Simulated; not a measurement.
Ag, configuration [Kr] 4d10 5s1.

All-electron calculation, scalar-relativistic Kohn-Sham, PBE, spin-polarised, spherical densities, point nucleus; open shells are filled with parallel spins first (spin-orbit coupling, left out, can overturn this in heavy ions). Program: a radial shooting solver on a logarithmic mesh with Libxc functionals.

Energy parts (hartree):
| part | energy |
|---|---|
| total | -5316.04184 |
| kinetic | 5522.85199 |
| electron-nucleus | -12850.10882 |
| Hartree | 2160.30719 |
| exchange-correlation | -149.09220 |

Orbitals (lengths in bohr, moments of r in powers of bohr):
orbital  occ.  eigenvalue (hartree)      <r>   <1/r>
1s up       1             -930.8755  0.03111   49.43
1s down     1             -930.8748  0.03111   49.43
2s up       1             -137.0559   0.1349   11.23
2s down     1             -137.0561   0.1349   11.23
2p up       3             -122.9327   0.1177   10.85
2p down     3             -122.9327   0.1177   10.85
3s up       1             -25.12474   0.3685   3.944
3s down     1             -25.12435   0.3685   3.944
3p up       3             -20.48608   0.3676   3.757
3p down     3             -20.48570   0.3676   3.757
3d up       5             -13.17227   0.3458   3.530
3d down     5             -13.17212   0.3458   3.530
4s up       1              -3.49143   0.9122   1.512
4s down     1              -3.49167   0.9119   1.512
4p up       3              -2.15095    1.002   1.356
4p down     3              -2.15056    1.000   1.357
4d up       5              -0.27575    1.429  0.9636
4d down     5              -0.26819    1.407  0.9743
5s up       1              -0.17396    3.143  0.4076
5s down     0              -0.14544    3.146  0.4082

The highest occupied level is 5s up at -4.734 eV. Spin moment in Bohr magnetons: 1. The density falls to 0.001 e/bohr^3 at r = 4.25 bohr.

Timing: the calculation behind this took 0.31 s on one thread (processor not recorded).
